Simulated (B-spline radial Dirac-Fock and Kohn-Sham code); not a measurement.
# Radiative decay of the M5 hole in Bh⁷⁺

System: the Bh⁷⁺ ion, 1s2 2s2 2p6 3s2 3p6 3d10 4s2 4p6 4d10 4f14 5s2 5p6 5d10 5f14 6s2 6p6 (predicted ground configuration).

These are calculated numbers from a radial B-spline solver; the model is independent-particle rates on relativistic LDA orbitals of the hole state (multipoles up to L = 3, Coulomb Auger matrix elements, transition energies from Dirac-Fock).

```csv
line,multipole,energy (eV),width (meV),share (%)
M5-N3,E1,3691.4,10.7,2.38
M5-N6,E1,4611.4,18.4,4.10
M5-N7,E1,4638.1,361,80.5
M5-O3,E1,5058.1,2.76,0.616
M5-O6,E1,5400.7,2.66,0.593
M5-O7,E1,5404.8,52.3,11.7
M5-P3,E1,5406.7,0.542,0.121
```

The listed lines hold 100.0 % of the radiative rate. The radiative width is 0.448 eV in the length form and 0.449 eV in the velocity form; the two differ because the transition energies are not eigenvalue differences of the potential that gave the orbitals.
